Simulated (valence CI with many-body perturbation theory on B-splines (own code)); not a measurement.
E1 line list for Sg92+

Method: relativistic CI+MBPT: four valence electrons over a frozen Dirac-Fock core [Ne], a basis of 11 s, 11 p, 10 d, 8 f, 5 g, 2 h functions for each j, with the one-electron correlation potential Σ1, the two-electron term Σ2, the three-electron term Σ3, Breit, model QED; selected CI, second order for the rest, scaled by the run's own slope (own B-spline code, finite nucleus).

The last digits are not significant, and no measured levels were compared; by estimate large intervals hold to a few tenths of a per cent, small ones and those within an open d or f shell to about a per cent. Among the levels kept, up to 700 cm⁻¹ of a level comes from second order outside the variational space, and about a tenth of that is noise between levels of different J, which matters for small intervals.

Lines 51 to 100 of 514 in falling wavelength, among levels below 7951.0 eV, chosen from the strongest by gf and those to the six lowest levels. Wavelengths and rates use the calculated energies. Electric multipoles are in the length gauge, E1 and E2 with the static RPA response of the core. Weak lines are less certain than strong ones. Lines between different terms over intervals too small for the method are left out, as are lines whose strength nearly cancels. The highest levels of a list are the least certain.

Levels are named by their leading jj configuration (3d3/2^4 stands for four electrons in 3d with j = 3/2), which in mixed levels can hold well under half, so a name can repeat and another be missing. Letters in brackets count levels of one name in rising energy.

```tsv
λ vac (Å)	Upper	Lower	A (s⁻¹)	log gf	Branch %
17.24	(3s 3p1/2 3d5/2^2) J=4 [b]	(3s^2 3d3/2 3d5/2) J=3	6.08e+11	-0.61	13.3
16.93	(3s 3p1/2 3d3/2 3d5/2) J=3 [d]	(3s 3p1/2 3p3/2 3d3/2) J=2 [f]	6.97e+11	-0.68	0.6
16.69	(3p1/2^2 3d5/2^2) J=4	(3s 3p1/2 3d3/2 3d5/2) J=3 [c]	3.96e+11	-0.83	9.7
16.38	(3s 3p1/2 3d5/2^2) J=3 [b]	(3s 3p1/2 3p3/2 3d5/2) J=2 [d]	1.37e+12	-0.41	20.8
16.17	(3s 3p1/2 3d3/2 3d5/2) J=4 [c]	(3s 3p1/2 3p3/2 3d3/2) J=3 [c]	7.95e+11	-0.55	11.0
16.13	(3s 3p1/2 3d5/2^2) J=4 [a]	(3s 3p1/2 3p3/2 3d5/2) J=3 [b]	2.87e+11	-1.00	6.1
16.12	(3s 3p1/2^2 3d5/2) J=3	(3s^2 3p1/2 3d3/2) J=2	5.27e+10	-1.84	2.5
16.08	(3s 3p1/2 3d5/2^2) J=5	(3s 3p1/2 3p3/2 3d5/2) J=4 [c]	1.18e+12	-0.30	30.4
16.07	(3s 3p1/2 3d5/2^2) J=3 [a]	(3s 3p1/2 3p3/2 3d5/2) J=2 [c]	4.54e+11	-0.91	10.0
16.04	(3s 3p1/2 3d5/2^2) J=4 [b]	(3s 3p1/2 3p3/2 3d5/2) J=3 [d]	1.49e+12	-0.29	32.8
15.99	(3s^2 3d5/2^2) J=2	(3s^2 3p3/2 3d5/2) J=1	1.20e+12	-0.64	24.4
15.98	(3s 3p1/2 3d5/2^2) J=3 [b]	(3s 3p1/2 3p3/2 3d5/2) J=3 [d]	7.55e+11	-0.69	11.5
15.98	(3s 3p3/2^2 3d5/2) J=1 [a]	(3s 3p3/2^3) J=2	1.29e+12	-0.83	2.5
15.95	(3s^2 3d5/2^2) J=4	(3s^2 3p3/2 3d5/2) J=3	3.21e+12	0.04	71.3
15.94	(3s 3p3/2^2 3d5/2) J=3 [a]	(3s 3p3/2^3) J=2	7.45e+11	-0.70	1.8
15.93	(3s 3p1/2 3d5/2^2) J=3 [b]	(3s 3p1/2 3p3/2 3d5/2) J=2 [c]	1.05e+12	-0.55	16.0
15.92	(3s 3p1/2 3d3/2 3d5/2) J=4 [c]	(3s 3p1/2 3p3/2 3d3/2) J=3 [b]	7.43e+11	-0.59	10.3
15.92	(3s 3p1/2 3p3/2 3d5/2) J=2 [b]	(3s 3p1/2 3p3/2^2) J=2 [b]	6.28e+11	-0.92	4.2
15.91	(3s 3p1/2 3d3/2 3d5/2) J=1 [b]	(3s 3p1/2 3p3/2 3d3/2) J=1 [c]	9.39e+11	-0.97	20.0
15.87	(3p1/2^2 3d5/2^2) J=2	(3p1/2^2 3p3/2 3d5/2) J=1	7.19e+11	-0.87	15.8
15.83	(3s 3p1/2 3d5/2^2) J=2 [b]	(3s 3p1/2 3p3/2 3d5/2) J=1 [c]	6.63e+11	-0.90	11.2
15.80	(3s 3p1/2 3d5/2^2) J=1 [a]	(3s 3p1/2 3p3/2 3d5/2) J=1 [c]	8.17e+11	-1.04	13.4
15.80	(3s 3p1/2 3d5/2^2) J=4 [a]	(3s 3p1/2 3p3/2 3d5/2) J=3 [a]	2.51e+12	-0.07	53.7
15.80	(3p1/2^2 3d3/2 3d5/2) J=4	(3p1/2^2 3p3/2 3d3/2) J=3	1.32e+12	-0.35	54.5
15.79	(3s 3p1/2 3d3/2 3d5/2) J=2 [d]	(3s 3p1/2 3p3/2 3d3/2) J=1 [d]	1.02e+12	-0.72	0.7
15.79	(3p1/2^2 3d5/2^2) J=4	(3p1/2^2 3p3/2 3d5/2) J=3	1.70e+12	-0.24	41.8
15.79	(3s^2 3d3/2 3d5/2) J=3	(3s^2 3p3/2 3d3/2) J=2	2.09e+12	-0.26	1.4
15.78	(3s^2 3p3/2 3d5/2) J=2	(3s^2 3p3/2^2) J=2	1.48e+12	-0.56	81.5
15.77	(3s 3p1/2 3p3/2 3d5/2) J=3 [c]	(3s 3p1/2 3p3/2^2) J=2 [b]	4.62e+11	-0.92	1.1
15.75	(3s 3p1/2 3d5/2^2) J=2 [a]	(3s 3p1/2 3p3/2 3d5/2) J=1 [a]	6.52e+11	-0.92	13.6
15.74	(3s 3p1/2 3d5/2^2) J=5	(3s 3p1/2 3p3/2 3d5/2) J=4 [b]	1.47e+12	-0.22	37.8
15.73	(3s 3p1/2 3d3/2 3d5/2) J=3 [a]	(3s 3p1/2 3p3/2 3d3/2) J=3 [a]	3.54e+11	-1.04	12.4
15.71	(3p1/2^2 3d3/2 3d5/2) J=3	(3p1/2^2 3p3/2 3d3/2) J=2	8.50e+11	-0.66	37.2
15.70	(3s 3p1/2 3d3/2 3d5/2) J=3 [b]	(3s 3p1/2 3p3/2 3d3/2) J=2 [c]	9.49e+11	-0.61	15.8
15.69	(3s 3p3/2^2 3d5/2) J=1 [b]	(3s 3p3/2^3) J=1	2.62e+12	-0.54	2.0
15.66	(3s^2 3p1/2 3d5/2) J=2	(3s^2 3p1/2 3p3/2) J=2	2.82e+11	-1.28	11.6
15.63	(3s 3p1/2^2 3d5/2) J=2	(3s^2 3p1/2 3d3/2) J=2	3.17e+09	-3.24	0.1
15.63	(3p1/2^2 3p3/2 3d5/2) J=2	(3s 3p1/2 3p3/2 3d3/2) J=2 [b]	9.70e+11	-0.75	5.0
15.62	(3s 3p1/2 3p3/2 3d5/2) J=3 [b]	(3s 3p1/2 3p3/2^2) J=3	1.54e+12	-0.40	15.4
15.62	(3s^2 3d5/2^2) J=2	(3s^2 3p3/2 3d5/2) J=3	6.16e+11	-0.95	12.5
15.61	(3s 3p1/2 3d3/2 3d5/2) J=3 [d]	(3s 3p1/2 3p3/2 3d3/2) J=2 [e]	1.14e+12	-0.53	0.9
15.59	(3s 3p1/2 3p3/2 3d5/2) J=2 [a]	(3s 3p1/2 3p3/2^2) J=2 [a]	1.44e+12	-0.58	13.7
15.58	(3s 3p1/2 3d3/2 3d5/2) J=3 [c]	(3s 3p1/2 3p3/2 3d3/2) J=2 [d]	2.13e+12	-0.26	2.2
15.57	(3s^2 3p1/2 3d5/2) J=3	(3s^2 3p1/2 3p3/2) J=2	2.03e+12	-0.29	100.0
15.56	(3s 3p1/2 3d3/2 3d5/2) J=4 [a]	(3s 3p1/2 3p3/2 3d3/2) J=3 [a]	8.88e+11	-0.54	9.4
15.55	(3s 3p1/2^2 3d5/2) J=2	(3s 3p1/2^2 3p3/2) J=1	1.37e+12	-0.60	62.0
15.53	(3s 3p1/2 3d5/2^2) J=4 [b]	(3s 3p1/2 3p3/2 3d5/2) J=4 [c]	8.34e+11	-0.57	18.3
15.52	(3s^2 3d3/2 3d5/2) J=2	(3s^2 3p3/2 3d3/2) J=2	8.73e+11	-0.80	0.6
15.52	(3s 3p1/2 3d5/2^2) J=1 [b]	(3s 3p1/2 3p3/2 3d5/2) J=2 [d]	1.52e+12	-0.78	24.5
15.52	(3p1/2^2 3d3/2 3d5/2) J=2	(3p1/2^2 3p3/2 3d3/2) J=1	1.02e+12	-0.74	42.2
```

Timing: the calculation behind this took 2.2 min of wall time on one thread of AMD EPYC 7R43 (Zen 3). The host was shared with other jobs.
